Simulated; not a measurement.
Geometry (Å), basis cc-pV(Q+d)Z:
```xyz
5

O     -0.35431     1.36021     0.13306
S     -0.23161    -0.04338    -0.35679
O     -0.87606    -1.00492     0.56808
O      1.48815    -0.30475    -0.07231
H      1.64353     0.28977     0.67797
```

Output of a run of the program:

```
WARN dft: RAYON_NUM_THREADS=1 ignored (pool sized by the plan → 1); use --threads N
Functional definition: PBE
integrals: 0.69 GiB planned
1595 factors; integrals over basis functions are off by at most 9.2e-4 eV
mean field: 1.60 GiB planned
mean field evaluation 1: about -16981.1246 eV, gradient 6.2e1 eV
mean field evaluation 2: about -16981.1236 eV, gradient 6.2e1 eV
mean field evaluation 4: about -16986.5058 eV, gradient 2.1e1 eV
mean field evaluation 8: about -16987.2744 eV, gradient 4.1e-1 eV
mean field evaluation 16: about -16987.2744 eV, gradient 2.4e-4 eV
mean field -16987.27438182 eV, -624.2708191437 hartree, gradient 5.4e-6 eV, S^2 0.000000; 0 other end points of the search recorded, 0 dependent functions left out
8 core orbitals not correlated
reference -16946.61782618 eV, -622.7767182819 hartree; 13, 13 occupied and 238, 238 virtual orbitals, 1595 factors
Total energy: -16987.98577139 eV, -624.2969622283 hartree
```

**Question.** Write an input that produces this run.

**Answer.** This is not unique; one that fits is 
```yaml
crystal:
  periodic: [false, false, false]
  atoms:
    - {symbol: O, position_ang: [-0.35430591, 1.36020506, 0.13305980]}
    - {symbol: S, position_ang: [-0.23161050, -0.04337790, -0.35678804]}
    - {symbol: O, position_ang: [-0.87606018, -1.00492282, 0.56807944]}
    - {symbol: O, position_ang: [1.48814623, -0.30474803, -0.07230899]}
    - {symbol: H, position_ang: [1.64352704, 0.28977270, 0.67796676]}
basis:
  gaussian:
    orbitals: cc-pV_Q+d_Z.json
hamiltonian:
  xc: pbe
total_charge: -1
magnetization: {spin_polarized: false}
correlation: {method: rpa, electrons: outside_noble_gas}
``` A basis named .json is the Basis Set Exchange file of that set.

Keys are those of the program.
